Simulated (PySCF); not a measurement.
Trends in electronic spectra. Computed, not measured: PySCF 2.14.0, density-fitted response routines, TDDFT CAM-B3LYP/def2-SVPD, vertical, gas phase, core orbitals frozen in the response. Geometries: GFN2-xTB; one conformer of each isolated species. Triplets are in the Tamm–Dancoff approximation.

**Question.** Rank by computed HOMO–LUMO gap, lowest first.
A. `C=C[Si@H]1O[SiH2]OC1=O`
B. `O=C/C=C/SSCF`
C. `CC[SiH2]P`
D. `NP1CCOCC1`

**Answer.** B (7.44 eV), A (8.90 eV), D (9.38 eV), C (9.68 eV).

```csv
SMILES,gap (eV),LUMO (eV),T1 (eV),α (au),first f ≥ 0.01 (nm),S1 mainly
O=C/C=C/SSCF,7.44,-0.99,3.01,98.3,264,H-1→L (92%)
C=C[Si@H]1O[SiH2]OC1=O,8.90,-0.05,4.06,87.0,196,H→L+1 (54%)
NP1CCOCC1,9.38,1.29,5.26,83.0,197,H→L (87%)
CC[SiH2]P,9.68,1.06,5.78,80.1,188,H→L+2 (56%)
```

H and L stand for HOMO and LUMO.

Cost: 4 timed runs behind this (TDDFT CAM-B3LYP/def2-SVPD; inputs of 13 to 17 atoms) took 18 to 86 s of wall time each, on one thread of Arm Neoverse V1 (where recorded). Some hosts were shared with other jobs, which can slow a run.
